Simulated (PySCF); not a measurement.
ClPb (SMILES [Cl][Pb+]), charge +1, singlet, at a GFN2-xTB geometry (such geometries of metal compounds can be far from the true shape) (core potentials on Pb).

Here is a job for PySCF.
```python
from pyscf import gto, scf

mol = gto.Mole()
mol.atom = '''
    Pb   -0.000000   -0.000000   -0.407720
    Cl    0.000000    0.000000    1.966650
'''
mol.basis = 'def2-svpd'
mol.ecp = {'Pb': 'def2-svpd'}
mol.charge = 1
mol.spin = 0
mol.verbose = 4
mol.build()

mf = scf.RHF(mol)
mf = mf.density_fit(auxbasis='def2-universal-jkfit')
mf.kernel()
mf.analyze()
```

Problem. What does this run give for the number of basis functions, total energy, HOMO-LUMO gap?

Solution. 
```
Property                         Result
-------------------------  ------------
number of basis functions            59
total energy               -651.0051 Eh
HOMO-LUMO gap                  11.26 eV
```
